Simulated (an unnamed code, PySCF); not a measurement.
Caution: the restricted solution is unstable towards spin-unrestricted or complex orbitals, so a lower solution exists and this singlet may not be the ground state. This singlet lies within 0.05 eV of the relaxed triplet at the level B3LYP/cc-pVTZ // B3LYP-D3(BJ)/def2-TZVP (unnamed code).

B3LYP has the VWN-RPA correlation part, as in Gaussian. 

These are B3LYP-D3(BJ)/def2-TZVP in PySCF values and carry that method's errors.

```python
import json, numpy as np
from pyscf import gto, dft
from fastk import lowrank_exchange
atoms = """
C      1.704795    -0.148239     0.005421
Si    -0.063235     0.004099    -0.000213
H     -0.707650     1.333615    -0.002642
H     -0.933910    -1.189474    -0.002566
"""
def scf(charge, spin, dm0=None):
    mol = gto.M(atom=atoms, basis='def2-tzvp', ecp={}, charge=charge, spin=spin, verbose=4, max_memory=1680)
    mf = dft.KS(mol, xc='b3lyp').density_fit(auxbasis="def2-universal-jkfit")
    mf.disp = 'd3bj'
    mf.grids.level = 3
    mf.conv_tol = 1e-8
    mf.max_cycle = 60
    mf.kernel(dm0)
    if not mf.converged:
        mf = mf.newton().run(mf.mo_coeff, mf.mo_occ).undo_soscf()
    return mf
mf = scf(0, 0)
lowrank_exchange(mf)  # same exchange matrices as the stock routine, built faster for response steps
e, occ = np.ravel(mf.mo_energy), np.ravel(mf.mo_occ)
ev = 27.211386245988
occupied, empty = np.sort(e[occ > 0]) * ev, np.sort(e[occ == 0]) * ev
print("highest occupied levels (eV):", np.round(occupied[-6:], 3))
print("lowest empty levels (eV):", np.round(empty[:6], 3))
res = dict(converged=bool(mf.converged), energy=mf.e_tot, dispersion=float(mf.get_dispersion()) if mf.do_disp() else 0.0, nlc=bool(mf.do_nlc()), nao=mf.mol.nao, cycles=mf.cycles,
           occupied=occupied[-8:].tolist(), empty=empty[:8].tolist(), dipole=mf.dip_moment().tolist(), s2=float(mf.spin_square()[0]),
           mulliken=mf.mulliken_pop(verbose=3)[1].tolist(), meta_lowdin=mf.mulliken_meta(verbose=3)[1].tolist())
mf.grids = dft.gen_grid.Grids(mf.mol).set(level=1).build()  # coarser grid for the response steps
res["stable_to_uks"] = bool(mf.stability(internal=False, external=True, return_status=True)[3])
json.dump(res, open("result.json", "w"))
```

Output (fastk is a local helper that only speeds up exchange builds; the second block of atomic charges is the meta-Löwdin one):

```
nuclear repulsion = 37.527043572176
number of shells = 32
number of NR pGTOs = 125
number of NR cGTOs = 80
basis = def2-tzvp
ecp = {}

******** <class 'pyscf.df.df_jk.DFRKS'> ********
method = DFRKS
initial guess = minao
damping factor = 0
level_shift factor = 0
DIIS = <class 'pyscf.scf.diis.CDIIS'>
diis_start_cycle = 1
diis_space = 8
diis_damp = 0
SCF conv_tol = 1e-08
SCF conv_tol_grad = None
SCF max_cycles = 60
direct_scf = False
XC library pyscf.dft.libxc version 7.1.2
    S. Lehtola, C. Steigemann, M. J. T. Oliveira, and M. A. L. Marques,  SoftwareX 7, 1–5 (2018)
XC functionals = b3lyp
    P. J. Stephens, F. J. Devlin, C. F. Chabalowski, and M. J. Frisch,  J. Phys. Chem. 98, 11623 (1994)
radial grids:
    Treutler-Ahlrichs [JCP 102, 346 (1995); DOI:10.1063/1.469408] (M4) radial grids

becke partition: Becke, JCP 88, 2547 (1988); DOI:10.1063/1.454033
grids dens level: 3
symmetrized grids: False
small_rho_cutoff = 0
Initial guess from minao.
tot grids = 52920
******** <class 'pyscf.df.df.DF'> ********
auxbasis = def2-universal-jkfit
Calc dispersion correction with DFTD3.
Parameters: xc=b3lyp, version=d3bj, atm=False
init E= -328.542419239944
  HOMO = -0.230371831979124  LUMO = -0.192161909258566  gap/eV = 1.03974
cycle= 1 E= -328.609675160863  delta_E= -0.0673  |g|= 0.161  |ddm|= 1.58
  HOMO = -0.235546906595604  LUMO = -0.125840034794543  gap/eV = 2.98528
cycle= 2 E= -328.578994949862  delta_E= 0.0307  |g|= 0.323  |ddm|= 0.536
  HOMO = -0.251567960336914  LUMO = -0.159293524950598  gap/eV = 2.51092
cycle= 3 E= -328.618063845366  delta_E= -0.0391  |g|= 0.0456  |ddm|= 0.39
  HOMO = -0.246118333743418  LUMO = -0.151728168376327  gap/eV = 2.56849
cycle= 4 E= -328.618720624828  delta_E= -0.000657  |g|= 0.00766  |ddm|= 0.0384
  HOMO = -0.248113862222834  LUMO = -0.153403990898521  gap/eV = 2.57719
cycle= 5 E= -328.618734499009  delta_E= -1.39e-05  |g|= 0.00191  |ddm|= 0.0111
  HOMO = -0.247757341071043  LUMO = -0.152993913847585  gap/eV = 2.57864
cycle= 6 E= -328.61873599008  delta_E= -1.49e-06  |g|= 0.000273  |ddm|= 0.00234
  HOMO = -0.247768753084866  LUMO = -0.153003978289796  gap/eV = 2.57868
cycle= 7 E= -328.618736021975  delta_E= -3.19e-08  |g|= 6.95e-05  |ddm|= 0.000362
  HOMO = -0.247771684963002  LUMO = -0.153012334285812  gap/eV = 2.57853
cycle= 8 E= -328.618736023705  delta_E= -1.73e-09  |g|= 1.1e-05  |ddm|= 0.000112
  HOMO = -0.247774692816218  LUMO = -0.153017094206213  gap/eV = 2.57849
Extra cycle  E= -328.618736023589  delta_E= 1.17e-10  |g|= 2.1e-05  |ddm|= 3.26e-05
converged SCF energy = -328.618736023589
highest occupied levels (eV): [-99.357 -17.402 -13.406 -10.885  -7.398  -6.742]
lowest empty levels (eV): [-4.164 -1.896  0.112  0.478  3.155  3.214]
Calc dispersion correction with DFTD3.
Parameters: xc=b3lyp, version=d3bj, atm=False
Dipole moment(X, Y, Z, Debye): -2.94071,  0.24656, -0.00936
 ** Mulliken atomic charges  **
charge of    0C =     -0.18335
charge of    1Si =      0.16919
charge of    2H =      0.00707
charge of    3H =      0.00709
 ** Mulliken atomic charges  **
charge of    0C =     -0.28067
charge of    1Si =      0.36360
charge of    2H =     -0.04145
charge of    3H =     -0.04147
tot grids = 16536
rhf_real2complex: lowest eigs of H = [0.02335457 0.03951293 0.1323415 ]
<class 'pyscf.df.df_jk.DFRKS'> wavefunction is stable in the real -> complex stability analysis
rhf_external: lowest eigs of H = [-0.03062404 -0.01783643  0.04072129]
<class 'pyscf.df.df_jk.DFRKS'> wavefunction has an RHF/RKS -> UHF/UKS instability
```

Cost: about 5 core-seconds (a rough figure).
